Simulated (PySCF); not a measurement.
Frontier levels across methods

Species: AsB₂H₅.
Geometry (PBE0-D3(BJ)/def2-SVP, Å), atoms numbered from 1 in this order:
```
atom  x, y, z in Å
B1    -1.223    0.386   -0.543
B2    -0.162   -0.668    0.129
As3    1.807   -0.258    0.092
H4    -1.405    0.481   -1.737
H5    -1.834    1.162    0.163
H6    -0.431   -1.752    0.596
H7     1.778    1.255    0.236
H8     2.099   -0.553    1.553
```

Basis pcSseg-2 throughout (PySCF), one geometry. The structure is a single PBE0-D3(BJ)/def2-SVP conformer in the gas phase; no vibrational or solvent corrections. The calculation is non-relativistic, for arsenic too.

Problem. How do the orbital energies, the gap and the dipole change with the method?

Solution. 
```csv
method,kind,HOMO (eV),LUMO (eV),gap (eV),μ (D),SCF cycles
BLYP,GGA,-6.25,-2.68,3.57,0.45,13
B97-D,GGA,-6.35,-2.67,3.68,0.42,12
OPBE,GGA,-6.37,-2.73,3.65,0.51,12
PBE,GGA,-6.41,-2.86,3.55,0.50,12
KT3,GGA,-6.42,-2.76,3.65,0.44,12
KT2,GGA,-6.43,-2.85,3.58,0.47,12
BP86,GGA,-6.50,-2.92,3.59,0.48,12
LDA,LDA,-6.54,-3.10,3.45,0.58,13
B97-2,global hybrid,-7.17,-1.92,5.24,0.41,11
B3LYP,global hybrid,-7.21,-2.13,5.09,0.38,11
PBE0,global hybrid,-7.41,-1.95,5.46,0.43,11
mPW1PW91,global hybrid,-7.43,-1.94,5.49,0.42,11
BHandHLYP,global hybrid,-8.28,-0.93,7.35,0.43,10
CAM-B3LYP,range-separated hybrid,-8.63,-0.86,7.76,0.41,11
wB97X-D,range-separated hybrid,-9.14,-0.11,9.03,0.42,12
HF,Hartree–Fock,-9.63,1.39,11.02,0.66,11
LC-wPBE,range-separated hybrid,-9.91,0.25,10.16,0.51,13
```

The HOMO spans 3.65 eV, from BLYP down to LC-wPBE, and the gap runs from 3.45 eV (LDA) to 11.02 eV (HF). Over the methods BLYP (0 %), B97-D (0 %), OPBE (0 %), PBE (0 %), KT3 (0 %), KT2 (0 %), BP86 (0 %), LDA (0 %), B97-2 (21 %), B3LYP (20 %), PBE0 (25 %), mPW1PW91 (25 %), BHandHLYP (50 %), HF (100 %), a straight line through the gap against the share of exact exchange rises by 0.75 eV for each 10 % (correlation coefficient 1.000). The dipole ranges from 0.38 D (B3LYP) to 0.66 D (HF). This basis has no diffuse functions.

Time and hardware: 17 timed runs behind this (inputs of 8 atoms) took 17 to 40 s of wall time each (median 27 s), on one thread of Arm Neoverse V1. For example: HF/pcSseg-2 NMR shielding, 17 s; KT3/pcSseg-2 NMR shielding, 26 s; PBE/pcSseg-2 NMR shielding, 27 s; PBE0/pcSseg-2 NMR shielding, 28 s; mPW1PW91/pcSseg-2 NMR shielding, 31 s; LC-wPBE/pcSseg-2 NMR shielding, 40 s. This isn't a like-for-like benchmark. The hosts were shared, so the times are rough.
